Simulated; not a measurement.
Values are calculated unless marked as measured or tabulated.
Md+, 100 electrons, occupied as [Rn] 5f13 7s1 (the NIST ground configuration). Level of theory: scalar-relativistic Kohn-Sham, revPBE, spin-polarised, spherical densities, finite nucleus; open shells are filled with parallel spins first (spin-orbit coupling, left out, can overturn this in heavy ions); Fermi nuclear charge, rms radius 5.89 fm (estimated from 0.836 A^(1/3) + 0.57 fm) (a radial shooting solver on a logarithmic mesh with Libxc functionals).

Normalised radial functions P(r) = r R(r), r in bohr:

r          5f down  7s down
0.0009338   0.0000   0.0277
0.001286    0.0000   0.0328
0.001771    0.0000   0.0381
0.002439    0.0000   0.0429
0.003332    0.0000   0.0461
0.004588    0.0000   0.0464
0.006319    0.0000   0.0414
0.008701    0.0001   0.0285
0.01189     0.0005   0.0068
0.01637     0.0014  -0.0236
0.02254     0.0042  -0.0542
0.03105     0.0120  -0.0684
0.04241     0.0312  -0.0464
0.05841     0.0767   0.0178
0.08044     0.1682   0.0854
0.1108      0.3166   0.0768
0.1513      0.4808  -0.0344
0.2084      0.5484  -0.1305
0.287       0.3486  -0.0354
0.3952     -0.1565   0.1580
0.54       -0.7226   0.1282
0.7436     -1.0302  -0.1515
1.024      -0.9472  -0.2881
1.41       -0.6597  -0.0519
1.927      -0.3786   0.3439
2.653      -0.1771   0.5993
3.654      -0.0683   0.5689
5.032      -0.0194   0.3287
6.874      -0.0037   0.1145
9.466      -0.0004   0.0208

5f down: eigenvalue -11.930 eV, 1 radial node at r = 0.363 bohr, <r> = 1.08 bohr, 90 % of the charge inside 1.75 bohr. 7s down (empty): eigenvalue -9.091 eV, 6 radial nodes at r = 0.0128, 0.0542, 0.140, 0.304, 0.633, 1.47 bohr, <r> = 3.44 bohr, 90 % of the charge inside 4.99 bohr.

Run time: the calculation behind this needed 0.35 s on one thread (processor not recorded).
